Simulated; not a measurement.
The numbers below are computed, except where a source is named.
All-electron atom: Pu+ in [Rn] 5f6 7s1. Code: a radial shooting solver on a logarithmic mesh with Libxc functionals. Model: Dirac Kohn-Sham, PBEsol, spin-unpolarised, spherical densities, point nucleus; open shells fill j = l - 1/2 first.

Spin-orbit splittings of the eigenvalues, e(l+1/2) - e(l-1/2), with zeta = 2 splitting/(2l+1) and mean radii in bohr:

shell  occ.  splitting (eV)  zeta (eV)  <r> j=l-1/2  <r> j=l+1/2
2p        6            4263       2842      0.04413      0.05464
3p        6           987.8      658.6       0.1337       0.1525
3d       10           197.9      79.15       0.1313       0.1369
4p        6           260.4      173.6       0.3070       0.3441
4d       10           47.53      19.01       0.3399       0.3509
4f       14           12.62      3.605       0.3380       0.3434
5p        6           63.33      42.22       0.6641       0.7440
5d       10           9.389      3.756       0.8290       0.8574
5f        6           1.003     0.2867        1.403        1.464
6p        6           9.849      6.566        1.596        1.854

Timing: the run behind this needed 0.31 s of wall time on one thread (processor not recorded).
